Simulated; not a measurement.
Input (MP2/def2-TZVP):

Input:
```yaml
crystal:
  periodic: [false, false, false]
  atoms:
    - {symbol: Ru, position_ang: [0.00000000, 0.00000000, 0.00000000]}
    - {symbol: F, position_ang: [0.00000000, 0.00000000, 1.86528623]}
    - {symbol: F, position_ang: [-0.00000000, -0.00000000, -1.86528623]}
basis:
  gaussian:
    orbitals: def2-TZVP
magnetization: {spin_polarized: true, initial_magnetization: 2}
correlation: {method: mp2, electrons: outside_noble_gas}
relax: {f_tol: 0.003, max_steps: 100}
```

Output:

```
Functional definition: HF
these checks for a lower state are left out or cut short: cluster_reference
integrals: 0.06 GiB planned
848 factors; integrals over basis functions are off by at most 5.4e-4 eV
mean field: 0.29 GiB planned
mean field evaluation 1: about -7973.6137 eV, gradient 2.5e1 eV
mean field evaluation 2: about -7973.6167 eV, gradient 2.5e1 eV
mean field evaluation 4: about -7975.6011 eV, gradient 3.2e0 eV
mean field evaluation 8: about -7975.6750 eV, gradient 2.4e-1 eV
mean field evaluation 16: about -7976.0227 eV, gradient 2.1e0 eV
mean field evaluation 32: about -7976.1088 eV, gradient 2.2e-6 eV
mean field evaluation 64: about -7975.2830 eV, gradient 7.5e-1 eV
mean field evaluation 96: about -7976.1819 eV, gradient 6.9e-1 eV
mean field evaluation 128: about -7976.2899 eV, gradient 9.1e-1 eV
mean field evaluation 160: about -7975.9168 eV, gradient 2.9e-5 eV
mean field evaluation 192: about -7975.4682 eV, gradient 1.9e-1 eV
mean field evaluation 224: about -7975.6760 eV, gradient 1.9e-4 eV
mean field -7976.29876587 eV, -293.1235731163 hartree, gradient 1.2e-6 eV, S^2 2.899668; 24 other end points of the search recorded, 0 dependent functions left out
6 core orbitals not correlated
reference -7976.29876587 eV, -293.1235731163 hartree; 12, 10 occupied and 84, 86 virtual orbitals, 848 factors
densities: 0.30 GiB planned
second order -18.38767939 eV of doubles, -0.00000000 eV of singles
the calculation of the forces begins
relax step   1: F+E_penalty+E_count = -7994.68644526 eV  Δ(F+E_penalty+E_count) = +0.000e0 eV  max|allowed force component| = 4.665e-2 eV/Å  Δτ_max = 0.0000 Å  (1230 SCF iters, accepted)
these checks for a lower state are left out or cut short: starts, cluster_reference, orbital_swaps, neighbouring_geometries, increment
integrals: 0.06 GiB planned
848 factors; integrals over basis functions are off by at most 5.4e-4 eV
mean field: 0.29 GiB planned
mean field -7976.29753758 eV, -293.1235279772 hartree, gradient 7.7e-6 eV, S^2 2.899161; 0 other end points of the search recorded, 0 dependent functions left out
6 core orbitals not correlated
reference -7976.29753758 eV, -293.1235279772 hartree; 12, 10 occupied and 84, 86 virtual orbitals, 848 factors
densities: 0.30 GiB planned
second order -18.38898416 eV of doubles, -0.00000000 eV of singles
the calculation of the forces begins
mean field evaluation 256: about -7976.2942 eV, gradient 1.9e-2 eV
relax step   2: F+E_penalty+E_count = -7994.68652174 eV  Δ(F+E_penalty+E_count) = -7.647e-5 eV  max|allowed force component| = 9.688e-3 eV/Å  Δτ_max = 0.0014 Å  (59 SCF iters, accepted)
these checks for a lower state are left out or cut short: starts, cluster_reference, orbital_swaps, neighbouring_geometries, increment
integrals: 0.06 GiB planned
848 factors; integrals over basis functions are off by at most 5.5e-4 eV
mean field: 0.29 GiB planned
mean field -7976.29719922 eV, -293.1235155430 hartree, gradient 7.6e-6 eV, S^2 2.899029; 0 other end points of the search recorded, 0 dependent functions left out
6 core orbitals not correlated
reference -7976.29719922 eV, -293.1235155430 hartree; 12, 10 occupied and 84, 86 virtual orbitals, 848 factors
densities: 0.30 GiB planned
second order -18.38932542 eV of doubles, -0.00000000 eV of singles
the calculation of the forces begins
relax step   3: F+E_penalty+E_count = -7994.68652464 eV  Δ(F+E_penalty+E_count) = -2.907e-6 eV  max|allowed force component| = 2.418e-5 eV/Å  Δτ_max = 0.0004 Å  (48 SCF iters, accepted)
these checks for a lower state are left out or cut short: cluster_reference
integrals: 0.06 GiB planned
848 factors; integrals over basis functions are off by at most 5.5e-4 eV
mean field: 0.29 GiB planned
mean field evaluation 288: about -7976.0757 eV, gradient 1.4e0 eV
mean field evaluation 320: about -7976.1491 eV, gradient 7.6e-1 eV
mean field evaluation 352: about -7976.1799 eV, gradient 6.9e-1 eV
mean field evaluation 384: about -7976.2398 eV, gradient 8.0e-1 eV
mean field evaluation 416: about -7975.9143 eV, gradient 1.4e-2 eV
mean field evaluation 448: about -7975.9064 eV, gradient 8.2e-2 eV
mean field evaluation 480: about -7975.6768 eV, gradient 2.9e-3 eV
mean field -7976.29719922 eV, -293.1235155430 hartree, gradient 7.6e-6 eV, S^2 2.899029; 25 other end points of the search recorded, 0 dependent functions left out
6 core orbitals not correlated
reference -7976.29719922 eV, -293.1235155430 hartree; 12, 10 occupied and 84, 86 virtual orbitals, 848 factors
densities: 0.30 GiB planned
second order -18.38932542 eV of doubles, -0.00000000 eV of singles
the calculation of the forces begins
Total energy: -7994.68652464 eV, -293.7993107875 hartree
Atom 0 at    -0.000000    -0.000000    -0.000000 Å, force     0.000000     0.000000    -0.000000 eV/Å
Atom 1 at     0.000000     0.000000     1.863576 Å, force    -0.000000     0.000000     0.000024 eV/Å
Atom 2 at     0.000000     0.000000    -1.863576 Å, force    -0.000000    -0.000000    -0.000024 eV/Å
Dipole moment:     0.000000    -0.000000     0.000000 e Å
Checks for a lower state left out: cluster_reference
```

The spin state was set by rule; other spins were not relaxed.

The determinant is spin-contaminated: <S^2> is 2.90 against 2.00 for a pure state.
